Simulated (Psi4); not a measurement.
Re, charge +2, sextet (a state made from the parent by changing its charge; the spin is typed, not shown lowest) (core potentials on Re).

Here is a job for Psi4.
```
memory 2 GB

molecule {
2 6
  Re    0.00000000    0.00000000    0.00000000
}

set basis def2-svp
set reference uks

energy('pbe0')
print_variables()
```

### Question
Estimate the total energy that PBE0/def2-SVP (Psi4 1.11) returns for this input.

### Answer
-77.275892 Ha

### Question
Estimate the number of basis functions that PBE0/def2-SVP returns for this input.

### Answer
32

### Question
Estimate the <S^2> that PBE0/def2-SVP returns for this input.

### Answer
8.751

These values belong to the state on which the SCF converged, which isn't shown to be the lowest.
